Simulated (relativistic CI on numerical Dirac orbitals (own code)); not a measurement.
# Calculated levels, Og VII

Computed by Dirac-Coulomb-Breit CI, separate exchange-only KLI orbitals for each configuration, model QED (radiative potential, 1s self-energy scaled to tabulated hydrogen-like ionisation energies up to Z = 110 and extrapolated), unscaled Slater integrals (own radial code, finite nucleus).

CI space (outside the closed core [Rn] 5f14): 6d10.7s2, 6d10.7s.7p, 6d10.7s.7d, 6d9.7s2.6f, 6d9.7s2.7p, 6d10.7s.7f, 6d10.7s.6f, 6d10.7s.8s, 6d9.7s2.6g, 6d10.7p2, 6d9.6f.7p2, 6d9.7p3, 6d10.6f2, 6d9.6f3, 6d9.6f2.7p, 6d10.6f.7p. Double excitations out of closed p, d and f shells are left out; levels of such configurations are missing from the list, as are those of other unlisted configurations, and high levels can miss mixing partners. These lack a partner that the ground configuration has and come out too high: 6d9.7s2.6g.

| No. | Configuration | Term | J | E (cm⁻¹) | % | Next component (%) | Landé g | jj configuration (%) |
| --- | --- | --- | --- | --- | --- | --- | --- | --- |
| 1 | 6d10.7s2 | 1S | 0 | 0 | 99 | 1 6d10.7p2 1S |  | closed (99) |
| 2 | 6d10.7s.7p | 3P° | 0 | 95371 | 99 |  |  | 7s 7p1/2 (99) |
| 3 | 6d10.7s.7p | 3P° | 1 | 106021 | 74 | 24 1P° | 1.369 | 7s 7p1/2 (97) |
| 4 | 6d9.7s2.7p | 3P° | 2 | 181526 | 52 | 30 3D° | 1.318 | 6d5/2^5 7p1/2 (96) |
| 5 | 6d9.7s2.7p | 3F° | 3 | 186763 | 46 | 33 1F° | 1.107 | 6d5/2^5 7p1/2 (99) |
| 6 | 6d10.7s.7p | 3P° | 2 | 225733 | 93 | 3 6d9.7s2.7p 3F° | 1.468 | 7s 7p3/2 (93) |
| 7 | 6d9.7s2.7p | 3F° | 2 | 236762 | 74 | 17 1D° | 0.777 | 6d3/2^3 6d5/2^6 7p1/2 (97) |
| 8 | 6d10.7s.7p | 1P° | 1 | 237431 | 58 | 23 3P° | 1.088 | 7s 7p3/2 (81) |
| 9 | 6d10.7p2 | 3P | 0 | 251452 | 71 | 28 1S |  | 7p1/2^2 (99) |
| 10 | 6d9.7s2.7p | 3D° | 1 | 252076 | 41 | 21 3P° | 0.906 | 6d3/2^3 6d5/2^6 7p1/2 (80) |
| 11 | 6d9.7s2.7p | 3F° | 4 | 310405 | 92 | 7 6d10.7s.6f 3F° | 1.250 | 6d5/2^5 7p3/2 (92) |
| 12 | 6d9.7s2.7p | 1D° | 2 | 316909 | 49 | 37 3P° | 1.201 | 6d5/2^5 7p3/2 (97) |
| 13 | 6d9.7s2.7p | 1P° | 1 | 318971 | 60 | 34 3P° | 1.157 | 6d5/2^5 7p3/2 (95) |
| 14 | 6d9.7s2.7p | 3D° | 3 | 321589 | 71 | 26 1F° | 1.241 | 6d5/2^5 7p3/2 (98) |
| 15 | 6d10.7s.6f | 3F° | 3 | 338778 | 95 | 3 6d9.7s2.7p 1F° | 1.081 | 7s 6f5/2 (59) |
| 16 | 6d10.7s.6f | 3F° | 2 | 339139 | 96 | 1 6d9.7s2.7p 3D° | 0.674 | 7s 6f5/2 (96) |
| 17 | 6d10.7s.6f | 3F° | 4 | 342743 | 91 | 7 6d9.7s2.7p 3F° | 1.250 | 7s 6f7/2 (91) |
| 18 | 6d10.7s.6f | 1F° | 3 | 353031 | 98 | 1 6d9.6f2.7p 1F° | 1.000 | 7s 6f7/2 (60) |
| 19 | 6d10.7p2 | 1D | 2 | 358152 | 48 | 29 6d10.7s.7d 1D | 1.112 | 7p1/2 7p3/2 (71) |
| 20 | 6d10.7p2 | 3P | 1 | 359661 | 83 | 14 6d10.7s.8s 3S | 1.539 | 7p1/2 7p3/2 (83) |
| 21 | 6d9.7s2.7p | 3P° | 0 | 362345 | 98 | 1 6d9.7s2.6f 3P° |  | 6d3/2^3 6d5/2^6 7p3/2 (98) |
| 22 | 6d9.7s2.7p | 3D° | 1 | 370488 | 47 | 41 3P° | 0.979 | 6d3/2^3 6d5/2^6 7p3/2 (97) |
| 23 | 6d9.7s2.7p | 3F° | 3 | 371046 | 50 | 38 1F° | 1.070 | 6d3/2^3 6d5/2^6 7p3/2 (96) |
| 24 | 6d10.7s.7d | 3D | 1 | 371110 | 90 | 9 6d10.7s.8s 3S | 0.644 | 7s 7d3/2 (90) |
| 25 | 6d10.7s.7d | 3D | 2 | 372314 | 83 | 12 1D | 1.148 | 7s 7d3/2 (86) |
| 26 | 6d10.7s.8s | 3S | 1 | 374499 | 77 | 17 6d10.7p2 3P | 1.819 | 7s 8s (77) |
| 27 | 6d9.7s2.7p | 3D° | 2 | 375136 | 53 | 22 1D° | 1.059 | 6d3/2^3 6d5/2^6 7p3/2 (98) |
| 28 | 6d10.7s.8s | 1S | 0 | 379708 | 99 | 1 6d10.7p2 1S |  | 7s 8s (99) |
| 29 | 6d10.7s.7d | 3D | 3 | 382208 | 99 |  | 1.333 | 7s 7d5/2 (99) |
| 30 | 6d10.7s.7d | 1D | 2 | 392241 | 56 | 16 3D | 1.093 | 7s 7d5/2 (70) |
| 31 | 6d9.7s2.6f | 3P° | 0 | 412845 | 98 | 1 6d9.7s2.7p 3P° |  | 6d5/2^5 6f5/2 (98) |
| 32 | 6d9.7s2.6f | 3P° | 1 | 416877 | 82 | 16 3D° | 1.338 | 6d5/2^5 6f5/2 (83) |
| 33 | 6d9.7s2.6f | 3P° | 2 | 423303 | 53 | 34 3D° | 1.323 | 6d5/2^5 6f7/2 (63) |
| 34 | 6d9.7s2.6f | 3H° | 6 | 424556 | 99 | 1 6d9.6f.7p2 3H° | 1.166 | 6d5/2^5 6f7/2 (99) |
| 35 | 6d9.7s2.6f | 3H° | 5 | 425633 | 56 | 41 1H° | 1.022 | 6d5/2^5 6f5/2 (98) |
| 36 | 6d9.7s2.6f | 1D° | 2 | 430869 | 43 | 37 3F° | 0.908 | 6d5/2^5 6f5/2 (64) |
| 37 | 6d9.7s2.6f | 3F° | 3 | 431559 | 48 | 45 3D° | 1.177 | 6d5/2^5 6f5/2 (67) |
| 38 | 6d9.7s2.6f | 3G° | 4 | 433748 | 44 | 38 3F° | 1.102 | 6d5/2^5 6f5/2 (81) |
| 39 | 6d9.7s2.6f | 1G° | 4 | 435200 | 47 | 38 3F° | 1.079 | 6d5/2^5 6f7/2 (81) |
| 40 | 6d9.7s2.6f | 3G° | 5 | 437166 | 80 | 16 1H° | 1.163 | 6d5/2^5 6f7/2 (98) |
| 41 | 6d9.7s2.6f | 1F° | 3 | 440325 | 49 | 21 3D° | 1.026 | 6d5/2^5 6f7/2 (67) |
| 42 | 6d9.7s2.6f | 3D° | 1 | 453818 | 79 | 15 3P° | 0.672 | 6d5/2^5 6f7/2 (48) |
| 43 | 6d10.6f.7p | 3G | 3 | 466468 | 73 | 20 1F | 0.825 | 6f5/2 7p1/2 (100) |
| 44 | 6d10.6f.7p | 3D | 3 | 474992 | 50 | 31 3F | 1.193 | 6f7/2 7p1/2 (99) |
| 45 | 6d10.6f.7p | 3F | 2 | 476869 | 41 | 24 1D | 0.961 | 6f5/2 7p1/2 (82) |
| 46 | 6d10.6f.7p | 3G | 4 | 477086 | 46 | 27 3F | 1.090 | 6f7/2 7p1/2 (99) |
| 47 | 6d9.7s2.6f | 3P° | 2 | 477405 | 44 | 28 3D° | 1.271 | 6d3/2^3 6d5/2^6 6f7/2 (82) |
| 48 | 6d9.7s2.6f | 3H° | 4 | 478831 | 79 | 12 1G° | 0.842 | 6d3/2^3 6d5/2^6 6f5/2 (95) |
| 49 | 6d9.7s2.6f | 1H° | 5 | 483849 | 42 | 40 3H° | 1.047 | 6d3/2^3 6d5/2^6 6f7/2 (98) |
| 50 | 6d9.7s2.6f | 3F° | 2 | 484770 | 59 | 19 3D° | 0.830 | 6d3/2^3 6d5/2^6 6f5/2 (83) |
| 51 | 6d9.7s2.6f | 3F° | 3 | 488755 | 40 | 30 3G° | 1.033 | 6d3/2^3 6d5/2^6 6f7/2 (85) |
| 52 | 6d9.7s2.6f | 3G° | 4 | 491356 | 44 | 33 1G° | 1.076 | 6d3/2^3 6d5/2^6 6f7/2 (95) |
| 53 | 6d9.7s2.6f | 1F° | 3 | 492660 | 44 | 42 3G° | 0.929 | 6d3/2^3 6d5/2^6 6f5/2 (86) |
| 54 | 6d10.7p2 | 3P | 2 | 492930 | 48 | 33 1D | 1.219 | 7p3/2^2 (81) |
| 55 | 6d10.7p2 | 1S | 0 | 506372 | 70 | 29 3P |  | 7p3/2^2 (98) |
| 56 | 6d10.7s.7f | 3F° | 2 | 508210 | 99 | 1 6d9.7s2.6f 3F° | 0.667 | 7s 7f5/2 (99) |
| 57 | 6d10.7s.7f | 3F° | 3 | 508580 | 90 | 9 1F° | 1.076 | 7s 7f5/2 (84) |
| 58 | 6d10.7s.7f | 3F° | 4 | 509583 | 99 |  | 1.250 | 7s 7f7/2 (99) |
| 59 | 6d10.7s.7f | 1F° | 3 | 510976 | 90 | 9 3F° | 1.008 | 7s 7f7/2 (84) |
| 60 | 6d9.7s2.6f | 1P° | 1 | 562704 | 90 | 3 3D° | 0.990 | 6d3/2^3 6d5/2^6 6f5/2 (59) |
| 61 | 6d9.7p3 | 3F° | 4 | 571993 | 49 | 27 5D° | 1.265 | 6d5/2^5 7p3/2 (97) |
| 62 | 6d9.7p3 | 3D° | 2 | 574916 | 37 | 25 1D° | 1.210 | 6d5/2^5 7p3/2 (97) |
| 63 | 6d9.7p3 | 3P° | 1 | 577928 | 33 | 27 1P° | 1.149 | 6d5/2^5 7p3/2 (96) |
| 64 | 6d9.7p3 | 3D° | 3 | 580403 | 47 | 18 5D° | 1.255 | 6d5/2^5 7p3/2 (97) |
| 65 | 6d10.6f.7p | 1F | 3 | 589486 | 46 | 28 3F | 0.961 | 6f5/2 7p3/2 (88) |
| 66 | 6d10.6f.7p | 3F | 4 | 592436 | 59 | 40 3G | 1.169 | 6f7/2 7p3/2 (58) |
| 67 | 6d10.6f.7p | 3G | 5 | 593906 | 100 |  | 1.200 | 6f7/2 7p3/2 (100) |
| 68 | 6d10.6f.7p | 3D | 3 | 596476 | 48 | 33 3F | 1.188 | 6f7/2 7p3/2 (88) |
| 69 | 6d10.6f.7p | 3D | 2 | 596874 | 54 | 41 3F | 0.952 | 6f5/2 7p3/2 (97) |
| 70 | 6d10.6f.7p | 3D | 1 | 600600 | 100 |  | 0.498 | 6f5/2 7p3/2 (100) |

Energies count from the lowest computed level; ° marks odd parity. Filled j subshells are mostly left out of the jj labels.

The mean weight of the leading LS term, summed over parents, in these 70 levels is 68 %, and that of the leading jj configuration (from the same eigenvectors) 88 %, so jj coupling describes them better and the LS labels are nominal.

At this charge configurations can still be misplaced by up to about 7 % of their energy. Levels and lines within the n = 5 or 6 shells can be off by up to 10 % or somewhat more, and those that change n by about 2 %, since core polarisation is missing.

LS names give the leading component of a level, which can be under half, so a name can repeat, a term be missing and a line seem to break the LS rules.

The run behind this took 4.6 s on one thread of Arm Neoverse N1. The host was shared, so the time is rough.
